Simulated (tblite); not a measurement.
A geometry optimisation, step by step.

Compound: C3H15Ge2NSi.
SMILES with atom numbers: `[CH3:1][CH2:2][Ge@H:3]([NH:4][CH3:5])[GeH2:6][SiH3:7]` (hydrogens: H8, H9, H10 on C1; H11, H12 on C2; H13 on Ge3; H14 on N4; H15, H16, H17 on C5; H18, H19 on Ge6; H20, H21, H22 on Si7)

Computed with GFN2-xTB (tblite), gas phase: L-BFGS steps from a force-field or distance-geometry start until the largest atomic force falls under 0.01 eV/Å. 6 of its 270 geometries are shown.

Step 0: E = -613.5008 eV, largest atomic force 2.242 eV/Å
```
atom  x, y, z in Å  |  force x, y, z in eV/Å
C1     -1.350   -2.478   -0.658   -0.856  -0.434   0.168
C2     -1.080   -1.022   -0.976   -0.634   0.299  -0.348
Ge3    -0.557   -0.149    0.681   -0.289   0.819   0.957
N4     -1.793    1.254    0.931    0.022  -0.935   2.038
C5     -1.353    2.453    0.290    0.055   1.037  -0.153
Ge6     1.591    0.837    0.603    0.674   0.335   0.314
Si7     3.175   -0.483   -0.417    0.658  -0.225   0.208
H8     -0.904   -3.088   -1.448   -0.440  -0.290   0.352
H9     -0.941   -2.756    0.337   -0.146  -0.109  -0.786
H10    -2.473   -2.591   -0.589    1.304  -0.368  -0.182
H11    -2.030   -0.580   -1.349    0.824  -0.009   0.010
H12    -0.292   -0.892   -1.731   -0.317  -0.105   0.095
H13    -0.614   -1.137    1.876   -0.216   0.153  -0.214
H14    -1.893    1.450    1.960   -0.158  -0.362  -1.268
H15    -0.559    2.215   -0.433   -0.351   0.341  -0.067
H16    -0.936    3.178    1.038   -0.391  -0.258  -0.841
H17    -2.221    2.866   -0.259    0.491   0.258   0.275
H18     2.063    1.069    2.075   -0.210   0.218  -0.524
H19     1.575    2.220   -0.099    0.137  -0.246   0.460
H20     2.657   -1.841   -0.566   -0.004  -0.077  -0.126
H21     4.379   -0.586    0.441   -0.204   0.023  -0.254
H22     3.546    0.080   -1.710    0.049  -0.065  -0.113
```

Step 54: E = -614.2481 eV, largest atomic force 0.068 eV/Å
```
atom  x, y, z in Å  |  force x, y, z in eV/Å
C1     -1.323   -2.466   -0.667    0.002   0.017   0.004
C2     -0.964   -1.013   -0.937   -0.009   0.033   0.007
Ge3    -0.594   -0.027    0.764    0.036   0.032  -0.035
N4     -1.843    1.319    0.944    0.010   0.035  -0.027
C5     -1.647    2.580    0.252    0.010   0.027  -0.023
Ge6     1.761    0.642    0.704    0.009   0.021   0.018
Si7     3.385   -0.631   -0.425   -0.043   0.030   0.044
H8     -1.445   -3.018   -1.597   -0.040  -0.028  -0.002
H9     -0.547   -2.953   -0.076    0.040   0.006  -0.031
H10    -2.248   -2.518   -0.098   -0.033  -0.027  -0.026
H11    -1.774   -0.528   -1.482   -0.030   0.000   0.002
H12    -0.078   -0.968   -1.577   -0.004  -0.008   0.002
H13    -0.989   -0.951    1.911    0.027  -0.004   0.047
H14    -2.124    1.494    1.901    0.026  -0.020  -0.022
H15    -1.269    2.377   -0.751   -0.011  -0.018   0.005
H16    -0.931    3.241    0.757   -0.005  -0.012  -0.026
H17    -2.596    3.115    0.155    0.009  -0.050   0.033
H18     2.213    0.981    2.116    0.012   0.004   0.026
H19     1.788    2.050    0.122   -0.029   0.003   0.018
H20     2.913   -1.994   -0.661   -0.021  -0.048  -0.002
H21     4.612   -0.690    0.365    0.045  -0.010   0.015
H22     3.690   -0.023   -1.719   -0.002   0.015  -0.024
```

Step 108: E = -614.2843 eV, largest atomic force 0.034 eV/Å
```
atom  x, y, z in Å  |  force x, y, z in eV/Å
C1     -1.315   -2.404   -0.743    0.009  -0.001  -0.005
C2     -1.067   -0.912   -0.910   -0.015  -0.014  -0.016
Ge3    -0.539   -0.025    0.801    0.001   0.019  -0.028
N4     -1.759    1.338    1.021    0.010   0.017  -0.002
C5     -1.737    2.460    0.100   -0.007  -0.005   0.004
Ge6     1.826    0.614    0.807   -0.004  -0.018   0.028
Si7     3.446   -0.642   -0.346    0.017  -0.011  -0.015
H8     -1.609   -2.858   -1.688    0.020  -0.011   0.015
H9     -0.418   -2.904   -0.380    0.008  -0.013  -0.020
H10    -2.108   -2.573   -0.018    0.000   0.005   0.000
H11    -1.977   -0.434   -1.274   -0.008   0.002  -0.011
H12    -0.293   -0.752   -1.665   -0.015  -0.008   0.010
H13    -0.903   -0.937    1.968   -0.010   0.002   0.012
H14    -1.824    1.674    1.974    0.008   0.024   0.005
H15    -1.685    2.070   -0.917    0.015   0.016   0.014
H16    -0.887    3.136    0.254   -0.011  -0.014  -0.007
H17    -2.658    3.040    0.196    0.003  -0.013   0.015
H18     2.240    0.821    2.257   -0.010  -0.005   0.001
H19     1.867    2.071    0.365    0.021  -0.002  -0.020
H20     2.982   -2.021   -0.526    0.001   0.017   0.008
H21     4.707   -0.670    0.395   -0.017   0.004   0.001
H22     3.700   -0.072   -1.670   -0.018   0.008   0.012
```

Step 161: E = -614.3051 eV, largest atomic force 0.041 eV/Å
```
atom  x, y, z in Å  |  force x, y, z in eV/Å
C1     -1.076   -2.404   -0.806   -0.012   0.011  -0.003
C2     -1.304   -0.901   -0.886    0.019   0.016   0.012
Ge3    -0.641    0.023    0.757   -0.016   0.029  -0.009
N4     -1.722    1.494    1.019    0.021   0.018  -0.003
C5     -1.768    2.565    0.040    0.009  -0.007   0.003
Ge6     1.775    0.451    0.834   -0.033  -0.015  -0.001
Si7     3.453   -0.730   -0.310   -0.021  -0.011  -0.002
H8     -1.417   -2.905   -1.711    0.001   0.017  -0.007
H9     -0.017   -2.625   -0.670    0.004  -0.003  -0.006
H10    -1.619   -2.819    0.041    0.012  -0.011   0.008
H11    -2.368   -0.686   -0.994    0.021  -0.027  -0.002
H12    -0.802   -0.505   -1.772   -0.002   0.020   0.013
H13    -1.048   -0.817    1.964   -0.003  -0.017   0.022
H14    -1.606    1.890    1.945   -0.014   0.004   0.017
H15    -1.951    2.126   -0.941    0.025   0.006  -0.011
H16    -0.844    3.155   -0.009   -0.006  -0.017  -0.016
H17    -2.592    3.244    0.271    0.002  -0.024   0.003
H18     2.116    0.467    2.318   -0.016   0.009   0.003
H19     1.954    1.942    0.565   -0.010   0.000  -0.009
H20     3.128   -2.155   -0.399   -0.009   0.013  -0.005
H21     4.716   -0.585    0.408    0.041  -0.006   0.002
H22     3.621   -0.204   -1.665   -0.011  -0.006  -0.009
```

Step 215: E = -614.3295 eV, largest atomic force 0.046 eV/Å
```
atom  x, y, z in Å  |  force x, y, z in eV/Å
C1     -0.702   -2.257   -0.940   -0.006  -0.016   0.002
C2     -1.421   -0.934   -0.734   -0.002   0.012   0.012
Ge3    -0.773    0.042    0.879    0.009   0.021  -0.009
N4     -1.782    1.581    0.994    0.007  -0.026   0.020
C5     -1.649    2.600   -0.033   -0.002  -0.023   0.015
Ge6     1.651    0.359    0.932    0.044   0.014  -0.003
Si7     3.229   -0.871   -0.302    0.002   0.017  -0.010
H8     -1.072   -2.768   -1.828   -0.005  -0.012  -0.002
H9      0.369   -2.094   -1.065    0.014  -0.021   0.011
H10    -0.854   -2.911   -0.081    0.023   0.016  -0.016
H11    -2.492   -1.101   -0.622   -0.021   0.000  -0.015
H12    -1.284   -0.308   -1.616   -0.007   0.015  -0.023
H13    -1.239   -0.704    2.124   -0.024  -0.017   0.032
H14    -1.727    2.013    1.909   -0.015   0.008  -0.004
H15    -1.762    2.124   -1.006    0.017   0.005  -0.013
H16    -0.681    3.115   -0.008   -0.003   0.027  -0.026
H17    -2.440    3.343    0.076    0.003   0.007   0.019
H18     2.032    0.368    2.406   -0.007  -0.005  -0.018
H19     1.875    1.842    0.651    0.004  -0.011  -0.001
H20     2.985   -2.308   -0.177   -0.005  -0.029   0.023
H21     4.586   -0.586    0.164   -0.016   0.009  -0.002
H22     3.142   -0.526   -1.724   -0.009   0.010   0.008
```

Step 269: E = -614.3349 eV, largest atomic force 0.010 eV/Å
```
atom  x, y, z in Å  |  force x, y, z in eV/Å
C1     -0.688   -2.251   -0.949    0.007   0.006  -0.003
C2     -1.375   -0.905   -0.775   -0.004  -0.007   0.004
Ge3    -0.758    0.051    0.863   -0.003   0.003   0.005
N4     -1.797    1.565    0.994    0.001  -0.001  -0.001
C5     -1.669    2.627    0.013   -0.002  -0.003   0.006
Ge6     1.669    0.370    0.922   -0.004   0.005   0.004
Si7     3.207   -0.917   -0.297    0.001  -0.003   0.003
H8     -1.052   -2.765   -1.838    0.002   0.001   0.002
H9      0.391   -2.123   -1.047   -0.004  -0.008   0.004
H10    -0.877   -2.887   -0.085    0.005  -0.003  -0.002
H11    -2.454   -1.042   -0.704   -0.005   0.001  -0.006
H12    -1.190   -0.287   -1.656    0.004   0.005   0.001
H13    -1.238   -0.725    2.088    0.004  -0.004  -0.005
H14    -1.815    1.961    1.926    0.005   0.000  -0.005
H15    -1.664    2.183   -0.981   -0.005  -0.001   0.000
H16    -0.754    3.221    0.129    0.004  -0.001   0.000
H17    -2.527    3.300    0.084    0.002   0.008  -0.001
H18     2.055    0.390    2.394   -0.002   0.003  -0.001
H19     1.911    1.843    0.616   -0.004   0.003  -0.001
H20     3.086   -2.331    0.059    0.000  -0.007   0.001
H21     4.574   -0.476   -0.022    0.000   0.001  -0.003
H22     2.955   -0.782   -1.734   -0.002   0.001  -0.003
```

Q: Summarise the path.

A: The energy falls by 0.8341 eV from step 0 to step 269; nine tenths of that is first reached at step 58. It falls at every step. The largest force goes from 2.242 to 0.010 eV/Å. Among the bonds Ge3–Ge6 changes most, from 2.365 to 2.448 Å; the atoms move by 0.906 Å rms after alignment.

Q: Follow the three bonds and two angles with the largest change from start to end.

A: 
```csv
step,E above end (eV),largest force (eV/Å),Ge3–Ge6 (Å),C2–Ge3 (Å),Ge6–Si7 (Å),Ge3–Ge6–Si7 (°),N4–Ge3–Ge6 (°)
0,0.8341,2.242,2.365,1.944,2.301,113.6,106.8
12,0.2886,0.331,2.451,2.018,2.350,115.6,109.2
23,0.1861,0.234,2.479,2.006,2.352,118.1,111.6
35,0.1298,0.219,2.430,1.998,2.352,122.8,116.3
47,0.0974,0.101,2.444,2.006,2.361,122.4,117.4
58,0.0822,0.080,2.451,2.002,2.353,121.0,116.6
70,0.0711,0.050,2.440,2.004,2.350,119.1,116.0
82,0.0652,0.049,2.441,2.001,2.346,118.3,116.4
94,0.0588,0.080,2.453,2.006,2.345,119.7,116.8
105,0.0515,0.039,2.448,1.999,2.352,121.4,116.7
117,0.0476,0.036,2.448,1.998,2.347,122.7,116.0
129,0.0455,0.026,2.449,2.000,2.351,123.2,115.7
140,0.0415,0.075,2.444,1.998,2.354,124.5,115.2
152,0.0336,0.043,2.449,1.997,2.349,127.6,115.3
164,0.0284,0.048,2.456,1.999,2.352,126.4,115.5
175,0.0190,0.079,2.449,1.990,2.347,127.6,115.9
187,0.0121,0.041,2.448,1.996,2.351,126.9,115.0
199,0.0095,0.030,2.446,1.994,2.346,126.4,114.5
211,0.0075,0.040,2.447,1.994,2.348,126.5,115.2
222,0.0039,0.031,2.447,1.996,2.350,125.2,116.2
234,0.0031,0.014,2.448,1.995,2.347,124.8,116.0
246,0.0017,0.030,2.447,1.996,2.349,124.8,116.2
257,0.0006,0.025,2.446,1.996,2.348,124.6,116.5
269,0.0000,0.010,2.448,1.995,2.347,124.5,116.8
```

The cost below is that of the whole relaxation. The run took 4.7 s of wall time on one thread, Arm Neoverse N1 (aarch64), shared host with 64 logical CPUs at a one-minute load of 60.
